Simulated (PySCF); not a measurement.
SMILES [SiH2]([SiH3])[SiH2]SC (CH₁₀SSi₃), singlet (GFN2-xTB optimised geometry):

```
15

C      2.492    -1.376     0.000
S      0.677    -1.376     0.000
Si     0.300     0.749     0.000
Si    -1.992     0.997    -0.133
Si    -3.114    -0.421    -1.587
H      2.854    -0.873    -0.891
H      2.809    -2.413    -0.002
H      2.856    -0.876     0.892
H      1.079     1.251    -1.138
H      1.021     1.246     1.178
H     -2.545     0.914     1.228
H     -2.187     2.413    -0.488
H     -4.567    -0.226    -1.553
H     -2.856    -1.826    -1.275
H     -2.696    -0.190    -2.973
```

Level of theory: PBE0/def2-TZVP (PySCF 2.14.0).

**Question.** What are the frontier orbital energies and the dipole moment?

**Answer.** HOMO-2 -8.44 eV, HOMO-1 -8.28 eV, HOMO -6.71 eV, LUMO -0.73 eV, LUMO+1 -0.29 eV; dipole moment 0.98 D.

On the same geometry PySCF with PBE/def2-TZVP gives HOMO-2 -7.32 eV, HOMO-1 -7.11 eV, HOMO -5.52 eV, LUMO -1.53 eV, LUMO+1 -1.12 eV; dipole moment 0.91 D.

Meta-Löwdin charges at PBE0/def2-TZVP: C1 -0.40, S2 -0.19, Si3 0.34, Si4 0.10, Si5 0.24, H6 0.13, H7 0.14, H8 0.13, H9 -0.09, H10 -0.08, H11 -0.06, H12 -0.06, H13 -0.07, H14 -0.06, H15 -0.07.
